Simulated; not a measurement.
All-electron atom: the krypton ion Kr3+ in [Ar] 3d9 4s2 4p3 5s1 (not the ground configuration). Calculated with a radial shooting solver on a logarithmic mesh with Libxc functionals: scalar-relativistic Kohn-Sham, r2SCAN, spin-unpolarised, spherical densities, finite nucleus; meta-GGA in the generalised Kohn-Sham scheme; Fermi nuclear charge, rms radius 4.1884 fm.

Unscreened Slater integrals over Kohn-Sham orbitals (hartree).

integral      value
F0(5s,5s)   0.27557
F0(5s,4p)   0.33656
G1(5s,4p)  0.030232
F0(5s,4s)   0.34172
G0(5s,4s)  0.019604
F0(5s,3d)   0.37081
G2(5s,3d)  0.011693
F0(4p,4p)   0.57714
F2(4p,4p)   0.30713
F0(4p,4s)   0.60673
G1(4p,4s)   0.41285
F0(4p,3d)   0.74288
F2(4p,3d)   0.17065
G1(4p,3d)  0.056880
G3(4p,3d)  0.053832
F0(4s,4s)   0.64237
F0(4s,3d)   0.81345
G2(4s,3d)  0.070744
F0(3d,3d)    1.7010
F2(3d,3d)   0.82557
F4(3d,3d)   0.52183

Derived for the open shells (J is the average intra-shell exchange parameter used in DFT+U). 3d: Racah B = F2/49 - 5 F4/441 = 0.01093 hartree, C = 35 F4/441 = 0.04142 hartree, C/B = 3.79, F4/F2 = 0.632, J = (F2 + F4)/14 = 0.09624 hartree. 4p: J = F2/5 = 0.06143 hartree.

Timing: the calculation behind this took 0.13 s on one thread of Arm Neoverse N1. The host was shared, so the time is rough.
